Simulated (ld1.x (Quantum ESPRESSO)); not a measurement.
# Pseudopotential generation for tungsten: TM, BLYP, scalar-relativistic.

```json
{
 "Element": "tungsten (W)",
 "Generator": "ld1.x (Quantum ESPRESSO) 7.5",
 "Type": "norm-conserving Troullier–Martins (Kleinman–Bylander form)",
 "Functional": "BLYP",
 "Relativity": "scalar-relativistic",
 "Frozen core": "[Kr] 4d10 4f14",
 "Valence charge": "14",
 "Reference configuration": "5s2 5p6 5d4 6s1 6p0 (charge +1)",
 "Partial waves": "5s (bound): rc 1.35 bohr; 5p (bound): rc 2.00 bohr; 5f channel at 0.35 Ry: rc 2.30 bohr; 5d (bound): rc 2.30 bohr",
 "Local potential": "the d channel",
 "Core correction": "Bessel-smoothed model core, default radius (core density twice the valence density)"
}
```

Occupied shells without a wave of their own: 6s. They enter only through the test configuration that unscreens the potential, and ld1.x also counts them in the model core charge.

All-electron outer shells of the reference configuration (BLYP, scalar-relativistic, ld1.x):

```csv
shell,level (eV),outermost node (bohr),outermost maximum (bohr)
5s,-86.45,0.53,0.96
5p,-50.57,0.57,1.09
4f,-40.51,–,0.43
6s,-12.17,1.28,2.58
5d,-11.63,0.63,1.49
6p,-6.83,1.52,3.35
```

Does this generation succeed?

No. ld1.x (Quantum ESPRESSO) 7.5 stopped with "run_pseudo: Errors in PS-KS equation": the pseudo-atom solver did not find the valence states with the expected number of nodes, which is the usual sign of a ghost state. Before that it printed "Warning: n=2, l=0 expected 1 nodes, found 2".

Cost: the run behind this lasted 1.3 s of wall time on one thread (processor not recorded).
